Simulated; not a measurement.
The gradient vanishes at this geometry of H8NSi3 (point group C1).

```xyz
12

Si    -1.5834     1.0852    -0.4299
N     -0.1604     0.1148    -0.0974
Si    -0.1300    -1.6144    -0.4092
Si     1.3285     0.8971     0.4167
H     -2.7975     0.2259    -0.2090
H     -1.5944     2.2569     0.5118
H      0.1673    -1.9194    -1.8440
H     -1.4519    -2.2116    -0.0532
H      0.9493    -2.2134     0.4362
H      1.5692     0.6842     1.8777
H      1.2147     2.3612     0.1415
H      2.4887     0.3336    -0.3413
```
Charge 0, spin multiplicity 2.

### Question
Minimum or saddle, according to PBE/def2-TZVP, unrestricted as run?

### Answer
First-order saddle, 65i cm⁻¹. Modes (cm⁻¹): 65i, 82, 116, 159, 169, 184, 471, 618, 656, 664, 671, 687 (the lowest ones). The lowest imaginary mode moves mainly H8, H7, H9, H11, H5. Stepping along it and relaxing lowers the energy by 0.30 kcal/mol: the bonds are kept (that point against this one: another conformation, H–Si–N–Si torsions 4/11/17/46/60° against 15/27/32/34/38/40°), and the point group is then C1 (minimum). At the final point <S²> = 0.75.
